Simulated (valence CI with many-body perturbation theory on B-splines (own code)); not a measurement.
Results of a calculation; reference values are marked as such.
Basis-set convergence for Hs³⁵⁺

Level of theory: valence CI with perturbative core correlation (CI+MBPT): five valence electrons over a frozen Dirac-Fock core [Xe] 4f14, a basis of 7 s, 7 p, 8 d, 6 f, 4 g, 1 h functions for each j, with the one-electron correlation potential Σ1 (screened to all orders), the two-electron term Σ2, the three-electron term Σ3, Breit, model QED; selected single and double excitations, second order for the rest, scaled by the run's own slope (own B-spline code, finite nucleus).

The last digits are not significant, and no measured levels were compared; by estimate large intervals hold to a few tenths of a per cent, small ones and those within an open d or f shell to about a per cent. Among the levels kept, up to 280 cm⁻¹ of a level comes from second order outside the variational space, and about a tenth of that is noise between levels of different J, which matters for small intervals. Only levels of the ground parity were solved; by the run's estimate the other parity begins above the list, which can be wrong where configurations are misplaced.

The reference run has the lowest level (5d3/2^4 5d5/2) J=5/2 and an ionisation energy of 1181.01 eV. Its largest variational space holds 20000 state functions.

Levels are named by their leading jj configuration (3d3/2^4 stands for four electrons in 3d with j = 3/2), which in mixed levels can hold well under half, so a name can repeat and another be missing. Letters in brackets count levels of one name in rising energy.

Changed runs:
A. basis 6 s, 6 p, 5 d, 5 f, 1 g
B. basis 5 s, 5 p, 4 d, 4 f

Excitation energies of the reference run in cm⁻¹, and shifts in cm⁻¹:

| Level | Reference | A | B |
| --- | --- | --- | --- |
| (5d3/2^3 5d5/2^2) J=5/2 [a] | 218108 | -309 | -787 |
| (5d3/2^3 5d5/2^2) J=7/2 [a] | 246157 | -192 | +217 |
| (5d3/2^3 5d5/2^2) J=3/2 [a] | 249935 | -120 | +182 |
| (5d3/2^3 5d5/2^2) J=11/2 | 253345 | -73 | +280 |
| (5d3/2^3 5d5/2^2) J=9/2 | 263990 | -142 | +730 |
| (5d3/2^3 5d5/2^2) J=5/2 [b] | 272262 | -96 | +1124 |
| (5d3/2^3 5d5/2^2) J=1/2 | 281578 | +15 | +1336 |
| (5d3/2^3 5d5/2^2) J=7/2 [b] | 282214 | -53 | +1287 |
| (5d3/2^3 5d5/2^2) J=3/2 [b] | 325204 | +135 | +1963 |
| (5d3/2^2 5d5/2^3) J=5/2 [a] | 461445 | -412 | -820 |
| (5d3/2^2 5d5/2^3) J=7/2 [a] | 483598 | -341 | +28 |
| (5d3/2^2 5d5/2^3) J=11/2 | 488306 | -230 | +48 |
| Ionisation energy (eV) | 1181.01 | -0.08 | -0.24 |

Timing: 3 timed runs behind this needed 91 s to 4.6 min of wall time each, on one thread of Arm Neoverse N1. The hosts were shared with other jobs.
